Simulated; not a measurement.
Question: Charge is removed step by step from the 5p level of Pr, starting from [Xe] 4f3 6s2. Method: scalar-relativistic Kohn-Sham, PBE, spin-unpolarised, spherical densities, point nucleus; computed with a radial shooting solver on a logarithmic mesh with Libxc functionals. At the starting occupation the eigenvalue is -21.474 eV. Estimate the energy to remove one whole electron from this level, the eigenvalue at the end, and how far E(n) bends from a straight line.

Answer: Delta-SCF 26.110 eV; final eigenvalue -31.076 eV; the deviation from the straight line is -1.205 eV at 0.5 electron removed, the largest on the grid computed. Slater's transition state (half an electron removed) gives 26.061 eV. Integrating minus the eigenvalue over the occupation (Janak's theorem) gives 26.131 eV. In this scalar-relativistic scheme the density is built from large components alone, so the theorem holds only approximately. The mean slope of the eigenvalue, de/dn, is 9.60 eV per electron.

Cost: 11 timed runs behind this needed 0.15 to 0.22 s of wall time each (median 0.16 s), on one thread (processor not recorded).
